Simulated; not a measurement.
Mt, configuration [Rn] 5f14 6d7 7s2 (a chosen configuration; the ground configuration is not known).

Calculated with a radial shooting solver on a logarithmic mesh with Libxc functionals: scalar-relativistic Kohn-Sham, LDA (Slater exchange, Perdew-Wang correlation), spin-unpolarised, spherical densities, point nucleus.

Energy parts (eV):
| part | energy |
|---|---|
| total | -1188625.64 |
| kinetic | 1559486.34 |
| electron-nucleus | -3157676.36 |
| Hartree | 426669.06 |
| exchange-correlation | -17104.69 |

Orbitals (lengths in bohr, moments of r in powers of bohr; r(90%) holds 90 % of the orbital's charge):
| orbital | occ. | eigenvalue (eV) | r(90%) |
|---|---|---|---|
| 1s | 2 | -179506.6 | 0.0195 |
| 2s | 2 | -36059.96 | 0.0682 |
| 2p | 6 | -27442.90 | 0.0709 |
| 3s | 2 | -9579.700 | 0.166 |
| 3p | 6 | -7276.099 | 0.182 |
| 3d | 10 | -5830.734 | 0.173 |
| 4s | 2 | -2687.412 | 0.343 |
| 4p | 6 | -1943.043 | 0.387 |
| 4d | 10 | -1392.995 | 0.408 |
| 4f | 14 | -870.0536 | 0.402 |
| 5s | 2 | -674.1578 | 0.670 |
| 5p | 6 | -428.4040 | 0.780 |
| 5d | 10 | -230.9117 | 0.902 |
| 5f | 14 | -49.9965 | 1.18 |
| 6s | 2 | -113.5280 | 1.40 |
| 6p | 6 | -50.8374 | 1.80 |
| 6d | 7 | -6.0780 | 3.09 |
| 7s | 2 | -8.4301 | 3.94 |
| 7p | 0 | -1.1339 | 7.30 |

The highest occupied level is 6d at -6.078 eV. Summed over all electrons, <r^2> = 81.67 bohr^2, which gives a Langevin (diamagnetic) susceptibility term of -64.7 x 10^-6 cm^3/mol.

Timing: the calculation behind this took 0.29 s of wall time on one thread (processor not recorded).
